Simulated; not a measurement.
## Two structures, one formula

The two ends of one reaction step of C2H7AlO2, closed shell (PBE0-D4/def2-TZVP).

A:

```
atom    x (Å)    y (Å)    z (Å)
 Al1  -0.8088  -0.0195  -0.8547
  O2   0.7722  -0.2765   0.2609
  C3   1.0924  -1.4565   1.0051
  O4  -1.2809   1.3110   0.1872
  C5  -0.8471   1.8507  -1.1228
  H6   0.4999   0.4647   0.8412
  H7  -1.3268  -1.4764  -1.1736
  H8   1.9992  -1.2822   1.5841
  H9   0.2692  -1.7383   1.6645
 H10   1.2667  -2.2508   0.2829
 H11  -1.6588   2.3676  -1.6382
 H12   0.0229   2.5063  -1.0365
```

B:

Al1  (-0.722, -0.869, -1.096)
O2  (0.291, -1.647, -0.005)
C3  (1.090, -1.365, 1.101)
O4  (-1.007, 0.786, -1.080)
C5  (-0.619, 1.931, -0.386)
H6  (0.236, 1.755, 0.278)
H7  (-1.440, -1.733, -2.185)
H8  (2.151, -1.427, 0.834)
H9  (0.904, -0.365, 1.514)
H10  (0.902, -2.096, 1.894)
H11  (-0.338, 2.720, -1.093)
H12  (-1.447, 2.309, 0.223)
(Å)

Program: an electronic-structure code. Basis: def2-TZVPP. Cores are frozen in the correlated methods. B3LYP uses VWN-RPA correlation.

**Question.** Which structure is lower at CCSD(T), and by how much? (To be estimated.)

**Answer.** By the calculation: B, by 2.538 eV (electronic energy, against the other). By their contacts, A is C₂H₇AlO₂ ([CH3][OH][AlH]1[CH2][O]1) and B is C₂H₇AlO₂ ([CH3][O][AlH][O][CH3]).

All methods give the same order:

| method | E(B) − E(A) (eV) |
| --- | --- |
| SPW92 | -2.244 |
| PBE-D4 | -2.339 |
| BLYP-D4 | -2.521 |
| r2SCAN-D4 | -2.455 |
| B97M-V | -2.514 |
| PBE0-D4 | -2.468 |
| B3LYP-D4 | -2.616 |
| r2SCAN0-D4 | -2.547 |
| BHLYP-D4 | -2.765 |
| CAM-B3LYP-D4 | -2.649 |
| wB97X-V | -2.549 |
| wB97M-V | -2.501 |
| B2PLYP | -2.617 |
| PBE-QIDH | -2.555 |
| RPA on PBE | -2.493 |
| HF | -3.015 |
| MP2 | -2.564 |
| CCSD | -2.622 |
| CCSD(T) | -2.538 |

No T1 diagnostic of these runs exceeds 0.013.

Labels in which every atom is bracketed show which atoms are joined, not bond orders.

For scale, one of the runs: CCSD(T)/def2-TZVPP, 264 basis functions, launched by `dft run in.yaml --threads 8 --pin off --events-out ev --progress --plain --max-ram 19148MiB`. Time: 78 s of wall clock on 8 CPU threads of an Arm Neoverse V2; the host was shared. Peak host memory: 6.6 GiB.
